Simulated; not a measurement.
Results of a calculation; reference values are marked as such.
Q: U68+, 24 electrons, occupied as [Ar] 3d6. Level of theory: Dirac Kohn-Sham, PBE, spin-unpolarised, spherical densities, point nucleus; open shells are shared between the two j in proportion to 2j + 1 (a radial shooting solver on a logarithmic mesh with Libxc functionals). Some entries of the table are withheld. Estimate them.

| orbital | occ. | eigenvalue (eV) | <1/r> (bohr^-1) | r(max) (bohr) |
|---|---|---|---|---|
| 1s1/2 | 2 | -120867.2 | (1) | 0.008109 |
| 2s1/2 | 2 | -26534.23 | 31.24 | 0.04841 |
| 2p1/2 | 2 | (2) | 31.08 | (3) |
| 2p3/2 | 4 | (4) | 22.90 | (5) |
| 3s1/2 | 2 | -9926.753 | 11.82 | 0.1341 |
| 3p1/2 | 2 | -9619.812 | 11.70 | 0.1238 |
| 3p3/2 | 4 | -8647.466 | 9.515 | 0.1403 |
| 3d3/2 | 2.4 | -8210.191 | 9.381 | 0.1069 |
| 3d5/2 | 3.6 | -8005.016 | 8.940 | 0.1113 |

A: 
(1) 1s1/2 <1/r> (bohr^-1): 123.1
(2) 2p1/2 eigenvalue (eV): -25793.36
(3) 2p1/2 r(max) (bohr): 0.03455
(4) 2p3/2 eigenvalue (eV): -21926.59
(5) 2p3/2 r(max) (bohr): 0.04342

Time and hardware: the calculation behind this took 0.07 s of wall time on one thread (processor not recorded).
